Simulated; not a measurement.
Exchange energies: the exact (Fock) value of the Kohn-Sham orbitals and density-functional approximations, as 100 (|E| - |E exact|)/|E exact|, negative where the magnitude is too small. Species: Mg [Ne] 3s2; Yb2+ [Xe] 4f14; Pb3+ [Xe] 4f14 5d10 6s1; Db12+ [Rn] 5f7; Mn2+ [Ar] 3d5. All-electron calculation, non-relativistic Kohn-Sham, exchange-only B88, spin-polarised, spherical densities, point nucleus. Program: a radial shooting solver on a logarithmic mesh with Libxc functionals. Every spin shell is full or empty, so the densities are truly spherical. Functionals are evaluated on that one density, not self-consistently.

functional             Mg      Yb2+      Pb3+     Db12+      Mn2+
exact (hartree)  -15.9426  -275.542  -358.388  -526.853  -50.5985
LDA                 -8.51     -3.80     -3.78     -3.43     -6.53
B88                 +0.18     +0.34     +0.05     +0.03     +0.14
PW86                +0.85     -0.06     -0.41     -0.49     +0.36
SOGGA               -3.61     -1.65     -1.80     -1.65     -2.89
G96                 +0.20     +0.72     +0.45     +0.46     +0.33
revTPSS             -0.15     -0.66     -0.91     -0.91     -0.56
TASK                -2.91     -1.77     -1.80     -1.66     -2.69
MVS                 -0.10     +0.25     +0.07     0.00     0.00

Timing: 5 timed runs behind this took 0.18 to 0.44 s of wall time each (median 0.41 s), on one thread (processor not recorded).
